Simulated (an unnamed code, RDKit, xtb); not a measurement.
Species: trichloro(methyl)silane, CH$_{3}$Cl$_{3}$Si, net charge 0, singlet state. SMILES: C[Si](Cl)(Cl)Cl

Atoms: C1, Si2, Cl3, Cl4, Cl5, H6, H7, H8. Bonds: C1-Si2, C1-H6, C1-H7, C1-H8, Si2-Cl3, Si2-Cl4, Si2-Cl5.

Optimised bond lengths (Å) and angles (degrees) at several levels: GFN-FF with xtb; MMFF94 with RDKit; UFF with RDKit; GFN1-xTB with xtb; GFN2-xTB with xtb; B3LYP-D3(BJ)/def2-TZVP with the unnamed code.

| coordinate | GFN-FF | MMFF94 | UFF | GFN1-xTB | GFN2-xTB | B3LYP-D3(BJ)/def2-TZVP |
|---|---|---|---|---|---|---|
| C1-Si2 | 1.868 | 1.828 | 1.867 | 1.920 | 1.899 | 1.845 |
| C1-H6 | 1.086 | 1.095 | 1.109 | 1.095 | 1.086 | 1.091 |
| Si2-Cl3 | 2.091 | 2.039 | 2.094 | 2.025 | 2.023 | 2.050 |
| Si2-C1-H6 | 110.0 | 111.6 | 109.5 | 112.7 | 111.2 | 110.0 |
| H6-C1-H7 | 109.0 | 107.2 | 109.5 | 106.1 | 107.6 | 108.9 |
